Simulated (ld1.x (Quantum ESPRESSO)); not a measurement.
**astatine: one change to a TM potential, before and after**

| Item | Value |
| --- | --- |
| Element | astatine (At) |
| Generator | ld1.x (Quantum ESPRESSO) 7.5 |
| Type | norm-conserving Troullier–Martins (Kleinman–Bylander form) |
| Functional | LDA (PZ) |
| Relativity | scalar-relativistic |
| Frozen core | [Xe] 4f14 |
| Valence charge | 17 |
| Reference configuration | 5d10 6s2 6p2 (charge +3) |
| Partial waves | 6s (bound): rc 1.35 bohr; 6p (bound): rc 2.05 bohr; 5d (bound): rc 1.45 bohr |
| Local potential | all-electron potential smoothed inside 1.75 bohr (lloc = -1) |
| Core correction | none |

Change: wave 5d (bound): rc 1.45 bohr becomes 5d (bound): rc 2.24 bohr.

Cutoffs: the cutoffs (Ry, on a coarse ladder) from which the occupation-weighted sum of valence levels, in a spherical-Bessel basis at the reference potential, stays within 10 and 1 mRy of its value at 400 Ry; they do not see the model core or the augmentation charge, which bear on the density cutoff. Errors are all-electron minus pseudo energies relative to the spin-unpolarised reference configuration.

What does the change do?

The potential gets neither clearly harder nor softer (110 Ry and 200 Ry → 110 Ry and 200 Ry); both files keep a bound ghost (s); of the 9 tests that both files solve, the error grows in 0 and shrinks in 1 by more than 15 % and 0.3 meV (median size 99.7 → 99.2 meV).

| quantity | base | changed |
| --- | --- | --- |
| cutoff, loose | 110 Ry | 110 Ry |
| cutoff, tight | 200 Ry | 200 Ry |
| loose cutoff by channel (10 mRy a level) | s 50 Ry, p 12 Ry, d 55 Ry | s 50 Ry, p 12 Ry, d 45 Ry |
| bound ghosts | s | s |
| error for 5d10 6s2 6p5, meV [ΔE -57.61 eV] | +125 | +124 |
| error for 5d10 6s2 6p4, meV [ΔE -46.92 eV] | +74 | +73 |
| error for 5d10 6s2 6p3, meV [ΔE -27.95 eV] | +28 | +28 |
| error for 5d9 6s2 6p6, meV [ΔE -22.91 eV] | -427 | -307 |
| error for 5d10 6s1 6p6, meV [ΔE -44.63 eV] | +78 | +80 |
| error for 5d10 6s2 6p5.3, meV [ΔE -59.34 eV] | +139 | +138 |
| error for 5d10 6s2 6p4.5, meV [ΔE -53.24 eV] | +100 | +99 |
| error for 5d10 6s2 6p2 (spin-polarised), meV [ΔE -0.70 eV] | +23 | +20 |
| error for 5d10 6s2 6p5 (spin-polarised), meV [ΔE -57.72 eV] | +129 | +129 |

 A true bound ghost makes a file unfit for plane-wave use even where its test errors are small: the radial tests pick states by their node count and pass the ghost by.

Of two timed runs behind this, the shorter took 2.4 s of wall time and the longer 3.5 s, on one thread (processor not recorded).
